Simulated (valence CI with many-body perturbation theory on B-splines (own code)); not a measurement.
# Md XXX: calculated level list

Level of theory: valence CI with perturbative core correlation (CI+MBPT): four valence electrons over a frozen Dirac-Fock core [Xe] 4f14, a basis of 7 s, 7 p, 8 d, 6 f, 4 g, 1 h functions for each j, with the one-electron correlation potential Σ1, the two-electron term Σ2, the three-electron term Σ3, Breit, model QED; selected CI, second order for the rest, scaled by the run's own slope (own B-spline code, finite nucleus).

The last digits are not significant, and no measured levels were compared; by estimate large intervals hold to a few tenths of a per cent, small ones and those within an open d or f shell to about a per cent. Only levels of the ground parity were solved; by the run's estimate the other parity begins above the list, which can be wrong where configurations are misplaced.

Levels 1 to 31 of 31, with energies above the lowest level, (5d3/2^4) J=0. "Leading %" is the weight of the configuration and term that name the level; weights of strongly mixed levels are sums over their largest components and can fall short, so below about 35 % the name and the second component can differ from the true leading terms, or belong to a minority configuration. In the jj column 3d3/2^4 stands for four electrons in 3d with j = 3/2. Lifetimes count E1, E2, E3, M1 and M2 decay at the calculated energies, and are blank where another channel may lead or the interval is too uncertain; long ones can be off by a factor of two.

| No. | Configuration | Term | J | E (cm⁻¹) | Leading % | Leading jj | Lifetime | g |
| --- | --- | --- | --- | --- | --- | --- | --- | --- |
| 1 | 5d4 | 3P | 0 | 0 | 60 | 5d3/2^4 (99 %) |  |  |
| 2 | 5d4 | 5D | 1 | 143040 | 57 | 5d3/2^3 5d5/2 (99 %) | 13.9 μs | 1.498 |
| 3 | 5d4 | 3F | 4 | 171200 | 28 | 5d3/2^3 5d5/2 (99 %) |  | 1.065 |
| 4 | 5d4 | 5D | 2 | 175350 | 32 | 5d3/2^3 5d5/2 (96 %) | 1.48 ms | 1.201 |
| 5 | 5d4 | 3F | 3 | 182250 | 30 | 5d3/2^3 5d5/2 (97 %) | 70.2 ms | 1.116 |
| 6 | 5d4 | 5D | 0 | 305830 | 66 | 5d3/2^2 5d5/2^2 (98 %) | 5.71 μs |  |
| 7 | 5d4 | 5D | 2 | 306180 | 55 | 5d3/2^2 5d5/2^2 (96 %) | 7.99 μs | 1.304 |
| 8 | 5d4 | 3H | 4 | 313750 | 40 | 5d3/2^2 5d5/2^2 (98 %) | 13.7 μs | 1.147 |
| 9 | 5d4 | 5D | 3 | 315800 | 49 | 5d3/2^2 5d5/2^2 (96 %) | 13.8 μs | 1.188 |
| 10 | 5d4 | 3H | 5 | 326460 | 66 | 5d3/2^2 5d5/2^2 (100 %) | 27.2 μs | 1.087 |
| 11 | 5d4 | 3D | 1 | 334350 | 43 | 5d3/2^2 5d5/2^2 (97 %) | 14.1 μs | 1.065 |
| 12 | 5d4 | 1I | 6 | 334850 | 54 | 5d3/2^2 5d5/2^2 (99 %) | 23.2 ms | 1.074 |
| 13 | 5d4 | 3F | 3 | 341680 | 45 | 5d3/2^2 5d5/2^2 (98 %) | 20.6 μs | 1.064 |
| 14 | 5d4 | 3G | 4 | 344800 | 53 | 5d3/2^2 5d5/2^2 (99 %) | 64.0 μs | 1.036 |
| 15 | 5d4 | 3F | 2 | 346690 | 34 | 5d3/2^2 5d5/2^2 (98 %) | 43.5 μs | 1.077 |
| 16 | 5d4 | 3F | 2 | 373340 | 52 | 5d3/2^2 5d5/2^2 (98 %) | 11.1 μs | 0.978 |
| 17 | 5d4 | 3F | 4 | 383010 | 65 | 5d3/2^2 5d5/2^2 (98 %) | 40.1 μs | 1.184 |
| 18 | 5d4 | 1D | 2 | 408480 | 45 | 5d3/2^2 5d5/2^2 (96 %) | 154 μs | 1.108 |
| 19 | 5d4 | 3P | 0 | 442240 | 52 | 5d3/2^2 5d5/2^2 (90 %) | 30.6 μs |  |
| 20 | 5d4 | 5D | 4 | 477280 | 40 | 5d3/2 5d5/2^3 (97 %) | 6.39 μs | 1.176 |
| 21 | 5d4 | 3F | 3 | 479070 | 41 | 5d3/2 5d5/2^3 (98 %) | 5.71 μs | 1.215 |
| 22 | 5d4 | 3D | 1 | 489490 | 47 | 5d3/2 5d5/2^3 (98 %) | 4.60 μs | 1.022 |
| 23 | 5d4 | 3G | 5 | 494250 | 66 | 5d3/2 5d5/2^3 (100 %) | 11.5 μs | 1.142 |
| 24 | 5d4 | 3H | 6 | 497040 | 54 | 5d3/2 5d5/2^3 (99 %) | 13.6 μs | 1.088 |
| 25 | 5d4 | 3F | 2 | 509380 | 45 | 5d3/2 5d5/2^3 (97 %) | 7.22 μs | 1.064 |
| 26 | 5d4 | 3D | 3 | 514180 | 36 | 5d3/2 5d5/2^3 (99 %) | 9.61 μs | 1.090 |
| 27 | 5d4 | 1S | 0 | 529180 | 72 | 5d3/2 5d5/2^3 (88 %) | 12.3 μs |  |
| 28 | 5d4 | 3P | 1 | 542380 | 88 | 5d3/2 5d5/2^3 (99 %) | 8.03 μs | 1.406 |
| 29 | 5d4 | 3F | 3 | 543730 | 63 | 5d3/2 5d5/2^3 (99 %) | 11.3 μs | 1.061 |
| 30 | 5d4 | 1G | 4 | 546900 | 64 | 5d3/2 5d5/2^3 (98 %) | 10.0 μs | 1.054 |
| 31 | 5d4 | 1D | 2 | 552660 | 58 | 5d3/2 5d5/2^3 (93 %) | 11.0 μs | 1.122 |

The ionisation energy to 5d3 4F_3/2 of the next ion comes out as 886.34 eV (NIST: 885 ± 4 eV (theoretical)). All 31 levels together are meant to be complete up to 574780 cm⁻¹.

Run time: the calculation behind this took 72 s (wall time) on one thread of Arm Neoverse V2. The host was shared with other jobs, which can slow a run.
